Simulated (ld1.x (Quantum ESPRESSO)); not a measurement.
silver: RRKJ pseudisation with BLYP, scalar-relativistic reference atom.

silver (Ag), norm-conserving RRKJ (Kleinman–Bylander form), made with ld1.x (Quantum ESPRESSO) 7.5 (BLYP, scalar-relativistic). Core [Kr], reference 4d9 5s2 5p0. Waves: 5s (bound): rc 1.85 bohr; 5p (bound, empty): rc 3.30 bohr; 4d (bound): rc 1.00 bohr. Local part: the d channel. Core correction: none.

All-electron outer shells of the reference configuration (BLYP, scalar-relativistic, ld1.x):

| shell | level (eV) | outermost node (bohr) | outermost maximum (bohr) |
| --- | --- | --- | --- |
| 4s | -99.03 | 0.44 | 0.82 |
| 4p | -62.36 | 0.44 | 0.87 |
| 4d | -10.54 | 0.43 | 1.03 |
| 5s | -5.53 | 1.10 | 2.40 |
| 5p | -1.22 | 1.24 | 3.40 |

(1) Does the generator finish with these settings?

Answers

(1) No. ld1.x (Quantum ESPRESSO) 7.5 stopped with "compute_chi: n is too large": the Bessel-function wave could not be built (negative determinant in compute_phi), and the routine for χ then failed on it.

Cost: the calculation behind this lasted 0.12 s of wall time on one thread (processor not recorded).
